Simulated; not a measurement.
O2.5+, configuration [He] 2s2 2p(up 1, down 0.5) (fractional occupations, a model configuration). All-electron calculation, scalar-relativistic Kohn-Sham, SCAN, spin-polarised, spherical densities, finite nucleus; meta-GGA in the generalised Kohn-Sham scheme; Fermi nuclear charge, rms radius 2.6991 fm. Program: a radial shooting solver on a logarithmic mesh with Libxc functionals.

Normalised radial functions P(r) = r R(r), r in bohr:

```
   r/bohr * 2s up (the largest magnitude, 1.04, reaches the edge; | marks zero)
 0.009362                             |  *
  0.01143                             |  *
  0.01397                             |   *
   0.0172                             |   *
    0.021                             |    *
  0.02565                             |     *
  0.03133                             |      *
  0.03827                             |       *
  0.04674                             |        *
  0.05709                             |         *
  0.06973                             |          *
  0.08517                             |           *
   0.1049                             |           *
   0.1281                             |           *
   0.1564                             |         *
   0.1911                             |       *
   0.2334                             |   *
    0.285                            *|
   0.3482                      *      |
   0.4252               *             |
   0.5194         *                   |
   0.6395    *                        |
    0.781  *                          |
    0.954   *                         |
    1.165       *                     |
    1.423            *                |
    1.738                  *          |
    2.123                       *     |
    2.593                          *  |
    3.167                            *|
```

2s up: eigenvalue -70.680 eV, 1 radial node at r = 0.274 bohr, <r> = 0.998 bohr, 90 % of the charge inside 1.55 bohr.

The calculation behind this needed 0.17 s of wall time on one thread (processor not recorded).
